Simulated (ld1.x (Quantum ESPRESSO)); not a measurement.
# Pseudopotential generation for astatine: TM, PBE, scalar-relativistic.

The input file (ld1.x (Quantum ESPRESSO) 7.5):

```
&input
   title='At', zed=85., rel=1, dft='PBE', iswitch=3,
   config='[Xe] 4f14 5d10 6s2 6p5',
   nld=3, rlderiv=2.55, eminld=-5.0, emaxld=5.0, deld=0.02
 /
 &inputp
   pseudotype=2, tm=.true., lloc=0,
   nlcc=.true.,
   file_pseudopw='At.UPF', file_wfcaegen='ae.wfc', file_wfcncgen='nc.wfc', file_beta='beta', file_chi='chi'
 /
3
6P  2  1   5.00   0.00  2.35  2.35  0.0
5D  3  2  10.00   0.00  1.75  1.75  0.0
6S  1  0   2.00   0.00  1.50  1.50  0.0
 &test
   configts(1)='5d10 6s2 6p5'
 /
```

Command:

```bash
ld1.x < At.in > At.out
```

Resulting log (shortened: banner, matrices, multipoles, cross overlaps and the repeated all-electron block are left out):

```
Program LD1 v.7.5
     --------------------------- All-electron run ----------------------------

     At
     scalar relativistic calculation

     atomic number is 85.00
     dft =PBE   lsd =0 sic =0 latt =0  beta=0.20 tr2=1.0E-14
     Exchange-correlation= PBE
                           (   1   4   3   4   0   0   0)
     mesh =1285 r(mesh) = 100.21809 a.u. xmin = -7.00 dx = 0.01250
     1 Ry =  13.60569312 eV, c = 137.03599908

     n l     nl                  e(Ry)          e(Ha)          e(eV)
     1 0     1S 1( 2.00)     -7051.8143     -3525.9072    -95944.8215
     2 0     2S 1( 2.00)     -1278.3993      -639.1996    -17393.5081
     2 1     2P 1( 6.00)     -1086.8586      -543.4293    -14787.4641
     3 0     3S 1( 2.00)      -311.9139      -155.9569     -4243.8047
     3 1     3P 1( 6.00)      -257.5942      -128.7971     -3504.7476
     4 0     4S 1( 2.00)       -73.4660       -36.7330      -999.5559
     4 1     4P 1( 6.00)       -55.6838       -27.8419      -757.6169
     3 2     3D 1(10.00)      -204.8386      -102.4193     -2786.9709
     5 0     5S 1( 2.00)       -13.7093        -6.8546      -186.5245
     5 1     5P 1( 6.00)        -8.5867        -4.2934      -116.8281
     4 2     4D 1(10.00)       -35.9179       -17.9590      -488.6882
     4 3     4F 1(14.00)       -14.2949        -7.1475      -194.4923
     5 2     5D 1(10.00)        -2.9123        -1.4561       -39.6237
     6 0     6S 1( 2.00)        -1.4240        -0.7120       -19.3740
     6 1     6P 1( 5.00)        -0.4900        -0.2450        -6.6669

     final scf error:  7.9E-16 reached in  26 iterations

     Etot =  -45735.860677 Ry,  -22867.930338 Ha, -622268.085086 eV

     Ekin =   52288.473810 Ry,   26144.236905 Ha,  711420.928534 eV
     Encl = -114639.010833 Ry,  -57319.505417 Ha,-1559743.201324 eV
     Eh   =   17436.947746 Ry,    8718.473873 Ha,  237241.760040 eV
     Exc  =    -822.271400 Ry,    -411.135700 Ha,  -11187.572337 eV

     normalization and overlap integrals

     s(1S/1S) =  1.000000  <r> =   0.0153  <r2> =    0.0003  r(max) =   0.0093
     s(2S/2S) =  1.000000  <r> =   0.0643  <r2> =    0.0049  r(max) =   0.0541
     s(2P/2P) =  1.000000  <r> =   0.0588  <r2> =    0.0042  r(max) =   0.0454
     s(3S/3S) =  1.000000  <r> =   0.1659  <r2> =    0.0315  r(max) =   0.1526
     s(3P/3P) =  1.000000  <r> =   0.1685  <r2> =    0.0329  r(max) =   0.1545
     s(4S/4S) =  1.000000  <r> =   0.3632  <r2> =    0.1488  r(max) =   0.3438
     s(4P/4P) =  1.000000  <r> =   0.3884  <r2> =    0.1713  r(max) =   0.3614
     s(3D/3D) =  1.000000  <r> =   0.1528  <r2> =    0.0273  r(max) =   0.1265
     s(5S/5S) =  1.000000  <r> =   0.7885  <r2> =    0.6956  r(max) =   0.7370
     s(5P/5P) =  1.000000  <r> =   0.8950  <r2> =    0.9011  r(max) =   0.8248
     s(4D/4D) =  1.000000  <r> =   0.4064  <r2> =    0.1903  r(max) =   0.3706
     s(4F/4F) =  1.000000  <r> =   0.4177  <r2> =    0.2071  r(max) =   0.3270
     s(5D/5D) =  1.000000  <r> =   1.1226  <r2> =    1.4476  r(max) =   0.9703
     s(6S/6S) =  1.000000  <r> =   1.9533  <r2> =    4.3023  r(max) =   1.7029
     s(6P/6P) =  1.000000  <r> =   2.6349  <r2> =    7.9908  r(max) =   2.1866

     ------------------------ End of All-electron run ------------------------

     --------------------- Generating NC pseudopotential ---------------------

      Generating local pot.: lloc=0, matching radius rcloc =   1.5000

      Computing core charge for nlcc:

       r > 0.78 : true rho core
       r < 0.78 : rho core = a sin(br)/r    a=  38.78  b=   3.12

      Integrated core pseudo-charge :  15.74

      Wfc   6P  rcut= 2.357  Using Troullier-Martins method

      Wfc   5D  rcut= 1.746  Using Troullier-Martins method

     ------------------- End of pseudopotential generation -------------------

     Computing logarithmic derivative in   2.55645
     Computing logarithmic derivative in   2.55645
     Computing the partial wave expansion
       no projector for channel:   0
     R is outside the sphere for l=    1 j= 0.00
     R is outside the sphere for l=    2 j= 0.00

     ---------------------- Testing the pseudopotential ----------------------

     At
     scalar relativistic calculation

     atomic number is 85.00   valence charge is 17.00
     dft =PBE   lsd =0 sic =0 latt =0  beta=0.20 tr2=1.0E-14
     mesh =1285 r(mesh) = 100.21809 xmin = -7.00 dx = 0.01250

     n l     nl             e AE (Ry)        e PS (Ry)    De AE-PS (Ry)
     3 2     5D   1(10.00)       -2.91229       -2.91229        0.00001
     1 0     6S   1( 2.00)       -1.42396       -1.42396        0.00000
     2 1     6P   1( 5.00)       -0.49001       -0.49001        0.00000

     eps = 8.4E-15  iter = 16

     Etot =  -45735.860677 Ry,  -22867.930338 Ha, -622268.085086 eV
     Etotps =  -229.783333 Ry,    -114.891666 Ha,   -3126.361510 eV

     Ekin =      96.529034 Ry,      48.264517 Ha,    1313.344416 eV
     Encl =    -306.688154 Ry,    -153.344077 Ha,   -4172.704913 eV
     Ehrt =     161.794477 Ry,      80.897238 Ha,    2201.326001 eV
     Ecxc =     -63.888145 Ry,     -31.944073 Ha,    -869.242496 eV
     (Ecc =     -37.253312 Ry,     -18.626656 Ha,    -506.857131 eV)
     Epseu=    -117.530544 Ry,     -58.765272 Ha,   -1599.084519 eV

     ---------------------- End of pseudopotential test ----------------------
```

Generation and configuration tests took about 2.2 s on one core of a shared server CPU.

Transferability test of the new file with ld1.x, input:

```
&input
   title='At', zed=85., rel=1, dft='PBE', iswitch=2,
   config='[Xe] 4f14 5d10 6s2 6p5'
 /
 &test
   file_pseudo='At.UPF', nconf=8,
   configts(1)='5d10 6s2 6p5',
   configts(2)='5d10 6s2 6p4',
   configts(3)='5d10 6s2 6p3',
   configts(4)='5d10 6s2 6p2',
   configts(5)='5d10 6s1 6p5',
   configts(6)='5d10 6s2 6p1',
   configts(7)='5d9 6s2 6p5',
   configts(8)='5d10 6s1 6p6'
 /
```

```bash
ld1.x < At.test.in > At.test.out
```

Pseudopotential blocks of its output, shortened (energy terms left out):

```
     ---------------------- Testing the pseudopotential ----------------------

     n l     nl             e AE (Ry)        e PS (Ry)    De AE-PS (Ry)
     3 2     5D   1(10.00)       -2.91229       -2.91229        0.00001
     1 0     6S   1( 2.00)       -1.42396       -1.42396        0.00000
     2 1     6P   1( 5.00)       -0.49001       -0.49001        0.00000

     eps = 3.1E-15  iter = 22

     Etot =  -45735.860677 Ry,  -22867.930338 Ha, -622268.085087 eV
     Etotps =  -229.783334 Ry,    -114.891667 Ha,   -3126.361531 eV

     ---------------------- End of pseudopotential test ----------------------

          ---------------------- Testing the pseudopotential ----------------------

     n l     nl             e AE (Ry)        e PS (Ry)    De AE-PS (Ry)
     3 2     5D   1(10.00)       -3.57084       -3.56611       -0.00473
     1 0     6S   1( 2.00)       -2.04817       -2.04722       -0.00096
     2 1     6P   1( 4.00)       -1.06332       -1.06302       -0.00030

     eps = 9.5E-15  iter = 15

     Etot =  -45735.090097 Ry,  -22867.545049 Ha, -622257.600817 eV
     Etotps =  -229.012510 Ry,    -114.506255 Ha,   -3115.873937 eV
     dEtot_ae =       0.770580 Ry
     dEtot_ps =       0.770824 Ry,   Delta E=      -0.000244 Ry

     ---------------------- End of pseudopotential test ----------------------

          ---------------------- Testing the pseudopotential ----------------------

     n l     nl             e AE (Ry)        e PS (Ry)    De AE-PS (Ry)
     3 2     5D   1(10.00)       -4.31089       -4.29932       -0.01158  !
     1 0     6S   1( 2.00)       -2.73701       -2.73480       -0.00221
     2 1     6P   1( 3.00)       -1.69580       -1.69515       -0.00064

     eps = 6.0E-15  iter = 19

     Etot =  -45733.715499 Ry,  -22866.857750 Ha, -622238.898457 eV
     Etotps =  -227.637700 Ry,    -113.818850 Ha,   -3097.168690 eV
     dEtot_ae =       2.145178 Ry
     dEtot_ps =       2.145634 Ry,   Delta E=      -0.000457 Ry

     ---------------------- End of pseudopotential test ----------------------

          ---------------------- Testing the pseudopotential ----------------------

     n l     nl             e AE (Ry)        e PS (Ry)    De AE-PS (Ry)
     3 2     5D   1(10.00)       -5.11648       -5.09641       -0.02007  !
     1 0     6S   1( 2.00)       -3.47531       -3.47185       -0.00347
     2 1     6P   1( 2.00)       -2.37418       -2.37343       -0.00074

     eps = 3.5E-15  iter = 17

     Etot =  -45731.684975 Ry,  -22865.842487 Ha, -622211.271761 eV
     Etotps =  -225.606869 Ry,    -112.803434 Ha,   -3069.537823 eV
     dEtot_ae =       4.175702 Ry
     dEtot_ps =       4.176465 Ry,   Delta E=      -0.000763 Ry

     ---------------------- End of pseudopotential test ----------------------

          ---------------------- Testing the pseudopotential ----------------------

     n l     nl             e AE (Ry)        e PS (Ry)    De AE-PS (Ry)
     3 2     5D   1(10.00)       -3.68825       -3.68954        0.00130
     1 0     6S   1( 1.00)       -2.12156       -2.12108       -0.00048
     2 1     6P   1( 5.00)       -1.11603       -1.11499       -0.00104

     eps = 1.1E-15  iter = 16

     Etot =  -45734.094983 Ry,  -22867.047492 Ha, -622244.061601 eV
     Etotps =  -228.017304 Ry,    -114.008652 Ha,   -3102.333465 eV
     dEtot_ae =       1.765694 Ry
     dEtot_ps =       1.766030 Ry,   Delta E=      -0.000337 Ry

     ---------------------- End of pseudopotential test ----------------------

          ---------------------- Testing the pseudopotential ----------------------

     n l     nl             e AE (Ry)        e PS (Ry)    De AE-PS (Ry)
     3 2     5D   1(10.00)       -5.97766       -5.94809       -0.02957  !
     1 0     6S   1( 2.00)       -4.25365       -4.24940       -0.00425
     2 1     6P   1( 1.00)       -3.09022       -3.09012       -0.00010

     eps = 1.4E-15  iter = 16

     Etot =  -45728.957083 Ry,  -22864.478541 Ha, -622174.156905 eV
     Etotps =  -222.878073 Ry,    -111.439036 Ha,   -3032.410665 eV
     dEtot_ae =       6.903594 Ry
     dEtot_ps =       6.905261 Ry,   Delta E=      -0.001667 Ry

     ---------------------- End of pseudopotential test ----------------------

          ---------------------- Testing the pseudopotential ----------------------

     n l     nl             e AE (Ry)        e PS (Ry)    De AE-PS (Ry)
     3 2     5D   1( 9.00)       -3.92796       -3.95362        0.02567  !
     1 0     6S   1( 2.00)       -2.20735       -2.20833        0.00098
     2 1     6P   1( 5.00)       -1.15828       -1.15207       -0.00621  !

     eps = 9.1E-15  iter = 26

     Etot =  -45732.452603 Ry,  -22866.226301 Ha, -622221.715875 eV
     Etotps =  -226.360116 Ry,    -113.180058 Ha,   -3079.786279 eV
     dEtot_ae =       3.408074 Ry
     dEtot_ps =       3.423218 Ry,   Delta E=      -0.015144 Ry

     ---------------------- End of pseudopotential test ----------------------

          ---------------------- Testing the pseudopotential ----------------------

     n l     nl             e AE (Ry)        e PS (Ry)    De AE-PS (Ry)
     3 2     5D   1(10.00)       -3.02569       -3.03172        0.00602  !
     1 0     6S   1( 1.00)       -1.49306       -1.49369        0.00064
     2 1     6P   1( 6.00)       -0.53576       -0.53525       -0.00051

     eps = 2.1E-15  iter = 20

     Etot =  -45734.915100 Ry,  -22867.457550 Ha, -622255.219860 eV
     Etotps =  -228.837043 Ry,    -114.418522 Ha,   -3113.486586 eV
     dEtot_ae =       0.945577 Ry
     dEtot_ps =       0.946291 Ry,   Delta E=      -0.000714 Ry

     ---------------------- End of pseudopotential test ----------------------
```
